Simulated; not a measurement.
Reaction (redistribution): `C[O][Mg][CH3]` + `[CH3][AlH][Cl]` → `[CH3][Mg][CH3]` + `C[O][AlH][Cl]`

Program: an electronic-structure code. Geometries: PBE0-D4/def2-TZVP. ΔE: electronic, gas phase. CCSD(T)/CBS is the MP2 limit (def2-TZVPP, def2-QZVPP) plus CCSD(T) − MP2 in def2-TZVPP, frozen cores. DFT in def2-TZVPP. For Mg outer-core shells are correlated without core-valence functions, which leaves a few kJ/mol of doubt a bond. Each species was taken in one conformer, which may not be the lowest.

`C[O][Mg][CH3]`:

```xyz
10

C     1.944    0.838    1.394
O     0.889    0.384    0.640
Mg   -0.466   -0.200   -0.333
C    -2.055   -0.886   -1.474
H     2.696    0.053    1.563
H     2.463    1.680    0.910
H     1.619    1.189    2.385
H    -1.887   -1.910   -1.823
H    -2.213   -0.263   -2.359
H    -2.989   -0.885   -0.905
```

`[CH3][AlH][Cl]`:

```xyz
7

C     0.820   -0.418   -0.184
Al   -0.916    0.323    0.253
Cl   -1.345    2.320   -0.258
H     1.327   -0.767    0.722
H     1.470    0.303   -0.683
H     0.714   -1.292   -0.836
H    -2.070   -0.469    0.985
```

`[CH3][Mg][CH3]`:

```xyz
9

C    -1.628    0.456   -1.226
Mg    0.002    0.001   -0.003
C     1.628   -0.456    1.225
H    -1.315    0.873   -2.189
H    -2.294    1.191   -0.762
H    -2.234   -0.430   -1.445
H     2.576   -0.115    0.795
H     1.539    0.013    2.212
H     1.724   -1.534    1.393
```

`C[O][AlH][Cl]`:

Cartesian coordinates in Å:
```
C -0.876 -0.644 -0.698
O -0.298 -0.304 0.530
Al 0.957 0.671 1.052
Cl 2.067 1.743 -0.368
H -1.932 -0.357 -0.704
H -0.380 -0.151 -1.542
H -0.818 -1.726 -0.849
H 1.281 0.768 2.578
```

Task: Is it downhill or uphill in electronic energy at CCSD(T)/CBS, and by how much? (Estimate.)

Result: The calculation gave: Nearly level: ΔE = +0.02 eV.

Task: What do these levels give: BLYP-D4, RPA@PBE/def2-TZVPP, CCSD/def2-SVP, HF/def2-QZVPP, MP2/def2-QZVPP, MP2/CBS(def2)? (Best estimate.)

Result: the program gave: BLYP-D4 -0.01, RPA@PBE/def2-TZVPP -0.06, CCSD/def2-SVP 0.19, HF/def2-QZVPP 0.03, MP2/def2-QZVPP 0.02, MP2/CBS(def2) 0.04 eV.

Largest T1 diagnostic among the species: 0.011.

At CCSD(T), def2-SVP lies +0.16 eV from the extrapolated value and def2-TZVPP −0.05 eV. Leaving LDA and LC-ωPBE aside and taking each functional with its dispersion term where it has one, the values, not all of them listed here, spread over 0.04 eV, from B97M-V to r2SCAN0-D4.

Wall-clock times of runs on species here (7 to 10 atoms): LC-wPBE/def2-TZVPP single point, 0.9 s on 4 threads; BLYP-D4/def2-TZVPP single point (4 runs), 0.65 to 2.5 s each on 2 to 4 threads; r2SCAN0-D4/def2-TZVPP single point (4 runs), 1.3 to 5.5 s each on 2 to 4 threads; B97M-V/def2-TZVPP single point (4 runs), 2.3 to 13 s each on 2 to 4 threads; PBE0-D4/def2-TZVP relaxation (4 runs), 3.2 to 24 s each on 2 to 4 threads; PBE0-D4/def2-TZVP vibrational analysis (4 runs), 28 s to 2.4 min each on 2 to 4 threads. The processor was Intel Xeon Platinum 8488C (where recorded). Some hosts were shared with other jobs. The program was a development build.
